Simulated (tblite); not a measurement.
Planning a tight-binding relaxation on `C#C[SiH2][GeH2][S][SiH2]C`.

Method: GFN2-xTB geometry optimisation, gas phase (tblite 0.8.0). Work: L-BFGS relaxation. A driver script takes a list of jobs; this job's settings line and coordinates (Å) are shown.

Command:
```bash
OMP_NUM_THREADS=1 python probes_run.py task.json out
```

Input:
```
{"job": {"kind": "relax", "xc": "GFN2-xTB", "basis": "xTB"}, "charge": 0, "multiplicity": 1}
C      4.573100     1.597200     0.149600
C      3.837400     0.650900     0.393100
Si     2.753900    -0.766700     0.764400
Ge     0.748600    -0.420600    -0.409900
S     -0.885500    -0.840500     1.007300
Si    -2.834200    -0.845800     0.166500
C     -3.384200     0.848400    -0.461300
H      5.188200     2.445700    -0.058000
H      2.392100    -0.692300     2.186800
H      3.375600    -2.045600     0.397900
H      0.729900    -1.403900    -1.630900
H      0.781300     1.036300    -0.918900
H     -3.033400    -1.873700    -0.856000
H     -3.778700    -1.167900     1.266700
H     -2.651700     1.198500    -1.218000
H     -4.386000     0.808800    -0.924800
H     -3.433300     1.483100     0.434600
```

Hardware: Arm Neoverse N1, one thread, no GPU, shared host.

Question: Which is nearest to the wall time?
A. 0.39 s
B. 3.1 min
C. 25 s
D. 3.1 s

Answer: D. The run took 3.1 s. The run took 173 evaluations, 18 ms each.

Other jobs ran on the host; a repeat could differ by tens of per cent or more.

The run converged: energy lowered by 9.8 kcal/mol over 172 steps; largest atomic force 0.009 eV/Å at the end.
